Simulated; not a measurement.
The same bond dissociation along the group O, Se, Te.

Isolated molecules relaxed with PBE0-D4/def2-TZVP; ΔE leaves out vibrations. CBS: MP2 limit from def2 TZ/QZ plus the TZ coupled-cluster correction, frozen cores. This one scheme is used for every species. Open shells (•) are unrestricted, without spin–orbit coupling. def2 core potentials past Kr. For Se, Te outer-core shells are correlated without core-valence functions, which leaves a few kJ/mol of doubt a bond. Scalar relativity is left out up to krypton. One conformer a species, not always the lowest.

| reaction | MP2/CBS(def2) (eV) |
| --- | --- |
| `CCO[SiH3]` → `CC[O]`• + `[SiH3]`• | 5.51 |
| `CC[Se][SiH3]` → `CC[Se]`• + `[SiH3]`• | 3.71 |
| `CC[Te][SiH3]` → `CC[Te]`• + `[SiH3]`• | 3.29 |

Give the CCSD(T)/CBS values in the same order. (Estimate.)

The calculation gave: 5.11, 3.55, 3.14 eV.

Largest T1 diagnostic: 0.018, for `CC[O]`•.

Wall-clock times of runs on species here: PBE0-D4/def2-TZVP vibrational analysis (7 runs), 19 s to 5.2 min each. They ran on 2 to 4 threads of various AMD EPYC and Arm Neoverse processors (where recorded). Some shared hosts; development build.
